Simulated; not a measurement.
Species: H. Configuration: 2p1 (not the ground configuration).

All-electron calculation, Dirac Kohn-Sham, PBEsol, spin-unpolarised, spherical densities, point nucleus; open shells fill j = l - 1/2 first. Program: a radial shooting solver on a logarithmic mesh with Libxc functionals.

Energy parts (Ry):
part                    energy
total                 -0.23561
kinetic                0.22205
electron-nucleus      -0.47118
Hartree                0.17150
exchange-correlation  -0.15798

Orbitals (lengths in bohr, moments of r in powers of bohr; r(90%) holds 90 % of the orbital's charge):
orbital  occ.  eigenvalue (Ry)  r(90%)
1s1/2       0         -0.78490    2.80
2p1/2       1         -0.11134    8.42
2p3/2       0         -0.11133    8.42

The highest occupied level is 2p1/2 at -1.515 eV. The configuration is held as typed, so some empty levels lie below it. The density falls to 0.001 e/bohr^3 at r = 3.78 bohr.

Timing: the calculation behind this took 0.05 s of wall time on one thread (processor not recorded).
